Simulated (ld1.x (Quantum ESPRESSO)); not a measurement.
Er (Z = 68): TM pseudisation with LDA (PZ), scalar-relativistic reference atom.

- Element: erbium (Er)
- Generator: ld1.x (Quantum ESPRESSO) 7.5
- Type: norm-conserving Troullier–Martins (Kleinman–Bylander form)
- Functional: LDA (PZ)
- Relativity: scalar-relativistic
- Frozen core: [Xe]
- Valence charge: 14
- Reference configuration: 4f12 5d0 6s1.5 6p0 (charge +0.5)
- Partial waves: 6s (bound): rc 3.35 bohr; 6p (bound, empty): rc 3.55 bohr; 5d (bound, empty): rc 0.55 bohr; 4f (bound): rc 0.65 bohr
- Local potential: all-electron potential smoothed inside 2.65 bohr (lloc = -2)
- Core correction: a·sin(br)/r model core inside 0.35 bohr

**Question.** Does the generator finish with these settings?

**Answer.** No. ld1.x (Quantum ESPRESSO) 7.5 stopped with "run_pseudo: Errors in PS-KS equation": the pseudo-atom solver did not find the valence states with the expected number of nodes, which is the usual sign of a ghost state. The 5d radius of 0.55 bohr lies inside the outermost node of the all-electron wave at 0.73 bohr.

Run time: the run behind this lasted 0.98 s of wall time on one thread (processor not recorded).
